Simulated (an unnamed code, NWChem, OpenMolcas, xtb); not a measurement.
## Ligand exchange: C2HBF2 + CH4O → C2H2BF + CH3FO

Species: C2HBF2 `C#CB(F)F`, singlet; CH4O (methanol) `CO`, singlet; C2H2BF `C#CBF`, singlet; CH3FO `OCF`, singlet. The partners trade F for H: B–F and C–H bonds give way to B–H and C–F.

Shapes, held fixed at every level: PBE0-D4/def2-TZVP. Flexible molecules stand in one conformer, not always the lowest. Programs: unnamed code, NWChem 7.3.0, OpenMolcas 26.06, xtb 6.7.1. A level may come from different programs for different species; with the same settings they agree closely. The zero-point and thermal change to 298 K, harmonic and unscaled (PBE0-D4/def2-TZVP), is -3.1 kJ/mol.

(1) Estimate ΔH(298 K) of this reaction.

Results:

(1) The highest level, CCSD(T)/CBS estimate, gives ΔH(298 K) = +189.4 kJ/mol; the levels span +147.7 to +189.4. The column of differences is taken from that level and isn't an error. No measured value is set beside it here. The CBS estimate extrapolates MP2 from def2-TZVPP and def2-QZVPP and adds CCSD(T) − MP2 in the triple-zeta set, cores frozen.

```
                             level                    kind  ΔH(298 K) (kJ/mol)  less CCSD(T)/CBS estimate
                          GFN1-xTB          semi-empirical              +147.7                      -41.7
                  SPW92/def2-TZVPP                     LDA              +181.0                       -8.4
              r2SCAN-D4/def2-TZVPP                meta-GGA              +185.7                       -3.7
B3LYP/6-31G* (Cartesian functions)           global hybrid              +187.3                       -2.1
             r2SCAN0-D4/def2-TZVPP           global hybrid              +188.6                       -0.8
                wB97X-V/def2-TZVPP  range-separated hybrid              +180.0                       -9.4
                CCSD(T)/def2-TZVPP   coupled cluster or CI              +188.4                       -1.0
                   CCSD/def2-TZVPP   coupled cluster or CI              +189.4                        0.0
              CCSD(T)/CBS estimate   coupled cluster or CI              +189.4                        0.0
```

Cost, on 1 to 2 threads of various AMD EPYC, Arm Neoverse and Intel Xeon processors (where recorded), for example: r2SCAN-D4/def2-TZVPP single point in the unnamed code (4 runs, 6 atoms), 1.6 to 2.6 s each on 2 threads; PBE0-D4/def2-TZVP vibrational analysis in the unnamed code (4 runs, 6 atoms), 24 to 37 s each on 2 threads. The times give a sense of scale, and aren't a controlled comparison. Some hosts were shared, and the unnamed code was a development build.
